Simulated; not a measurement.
Species: Bk90+. Configuration: [He] 2s2 2p3.

All-electron calculation, non-relativistic Kohn-Sham, LDA (Slater exchange, Perdew-Wang correlation), spin-unpolarised, spherical densities, point nucleus; relativity is left out, which matters for an element this heavy. Program: a radial shooting solver on a logarithmic mesh with Libxc functionals.

Energy parts (eV):
| part | energy |
|---|---|
| total | -404307.38 |
| kinetic | 404284.54 |
| electron-nucleus | -820193.75 |
| Hartree | 14536.79 |
| exchange-correlation | -2934.96 |

Orbitals (lengths in bohr, moments of r in powers of bohr; <r^-3> diverges for s and p1/2):
orbital  occ.  eigenvalue (eV)       <r^4>  <r^-3>
1s          2        -122800.8   2.625e-07       -
2s          2        -29231.63  0.00003630       -
2p          3        -28892.15  0.00002191   35140
3s          0        -12709.73   0.0008154       -
3p          0        -12593.69   0.0006604   10070

The highest occupied level is 2p at -28892 eV. Summed over all electrons, <r^2> = 0.02029 bohr^2, which gives a Langevin (diamagnetic) susceptibility term of -0.0161 x 10^-6 cm^3/mol. For comparison, the ionisation energy in NIST's Atomic Spectra Database is 29800 eV (theoretical). In exact Kohn-Sham theory the highest level is minus the ionisation energy, but local and semilocal functionals leave it too shallow, through self-interaction and a potential that decays too fast; potentials with the right tail come closer.

Beside tabulated values, note that spin-unpolarised runs miss the spin-polarisation part of the exchange energy of open shells.

Run time: the calculation behind this took 0.04 s on one thread (processor not recorded).
